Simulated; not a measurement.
Results of a calculation; reference values are marked as such.
Q: All-electron atom: Np57+ in [Kr]. Level of theory: Dirac Kohn-Sham, PBE, spin-unpolarised, spherical densities, finite nucleus; Fermi nuclear charge, rms radius 5.7436 fm (a radial shooting solver on a logarithmic mesh with Libxc functionals).

Spin-orbit splittings of the eigenvalues, e(l+1/2) - e(l-1/2), with zeta = 2 splitting/(2l+1) and mean radii in bohr:

shell  occ.  splitting (eV)  zeta (eV)  <r> j=l-1/2  <r> j=l+1/2
2p        6            4046       2697      0.04490      0.05522
3p        6               ?          ?       0.1339       0.1514
3d       10           197.8      79.11       0.1302       0.1353
4p        6           326.4      217.6       0.2808       0.3061

Estimate the 3p splitting.

A: 967.4 eV (zeta = 644.9 eV).

The run behind this took 0.09 s of wall time on one thread (processor not recorded).
